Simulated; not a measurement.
# Which is lower?

Two relaxed structures of CH$_{5}$BOSi, singlet (PBE0-D4/def2-TZVP; forces vanish, vibrations not checked).

A:

```
atom    x (Å)    y (Å)    z (Å)
  B1  -0.4253   1.7420  -0.1106
 Si2   0.4964   0.1016   0.4871
  C3   0.0054  -1.4658  -0.3351
  O4  -0.4267  -1.2070   1.0097
  H5  -1.6129   1.7363  -0.2322
  H6   0.1830   2.7187  -0.4325
  H7   1.8450   0.1506   1.1009
  H8  -0.8019  -1.5082  -1.0633
  H9   0.7369  -2.2680  -0.4240
```

B:

B1  (-0.715, 1.502, 0.078)
Si2  (0.641, 0.446, 0.726)
C3  (0.047, -1.776, -0.624)
O4  (0.803, -1.148, 0.390)
H5  (-1.360, 2.291, -0.517)
H6  (0.194, -1.286, -1.593)
H7  (1.418, 0.789, 1.930)
H8  (-1.021, -1.765, -0.379)
H9  (0.380, -2.812, -0.702)
(Å)

Computed with an electronic-structure code (basis: def2-TZVPP); correlated methods freeze the cores. B3LYP uses VWN-RPA correlation.

Q: Which structure is lower at CCSD(T), and by how much? (Judge from chemistry; the value comes from the calculation.)

A: By the calculation: A, by 91.8 kJ/mol (electronic energy, against the other). By their contacts, A is CH₅BOSi ([BH2][SiH]1[CH2][O]1) and B is CH₅BOSi ([BH][SiH][O][CH3]).

All methods give the same order:

```csv
method,E(B) − E(A) (kJ/mol)
PBE-D4,109.7
r2SCAN-D4,109.8
PBE0-D4,105.4
B3LYP-D4,93.4
wB97M-V,100.1
HF,80.3
MP2,105.3
CCSD,89.9
CCSD(T),91.8
```

T1 diagnostic: at most 0.018. The restricted Hartree–Fock reference is unstable towards an unrestricted one at one or more of these structures.

Labels in which every atom is bracketed show which atoms are joined, not bond orders.

For scale, one of the runs: CCSD(T)/def2-TZVPP, 205 basis functions, launched by `dft run in.yaml --threads 2 --pin off --events-out ev --progress --plain --max-ram 4352MiB`. The run took 74 s on 2 CPU threads of an Arm Neoverse V2 (shared host), with 2.6 GiB of host memory at its peak.
